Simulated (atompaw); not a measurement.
Lr (Z = 103): PAW (atompaw) pseudisation with LDA (PW92), scalar-relativistic reference atom.

- Element: Lr (Z = 103)
- Generator: atompaw 4.2.0.5
- Type: PAW
- Functional: LDA (PW92)
- Relativity: scalar-relativistic
- Frozen core: [Rn] 5f14
- Valence charge: 3
- Reference configuration: 6d1 7s2 7p0
- Partial waves: 7s (bound): rc 2.95 bohr; 7s channel at 1.25 Ry: rc 3.00 bohr; 7p (bound, empty): rc 3.00 bohr; 7p channel at 0.25 Ry: rc 3.00 bohr; 6d (bound): rc 3.00 bohr; 6d channel at 1.55 Ry: rc 3.00 bohr
- Local potential: ultrasoft scheme with l = 3 at 0.5 Ry, radius 2.10 bohr
- Core correction: smooth core density matched at 2.65 bohr
- Augmentation charge: besselshape compensation charge, radius 2.50 bohr; PAW radius 3.00 bohr; waves and projectors: custom polynom vanderbiltortho

All-electron outer shells of the reference configuration (LDA (PW92), scalar-relativistic, ld1.x):

```tsv
shell	level (eV)	outermost node (bohr)	outermost maximum (bohr)
6p	-29.96	0.72	1.32
5f	-11.76	0.35	0.76
7s	-5.37	1.40	2.87
6d	-1.47	0.86	2.12
7p	-1.17	1.86	4.55
```

Question: Does the generator finish with these settings?

Answer: No. atompaw 4.2.0.5 stopped with "atompaw: The overlap operator has at least one negative eigenvalue!": the overlap operator built from these waves and projectors is not positive definite.

Run time: the atompaw run behind this lasted 18 s of wall time on one thread (processor not recorded).
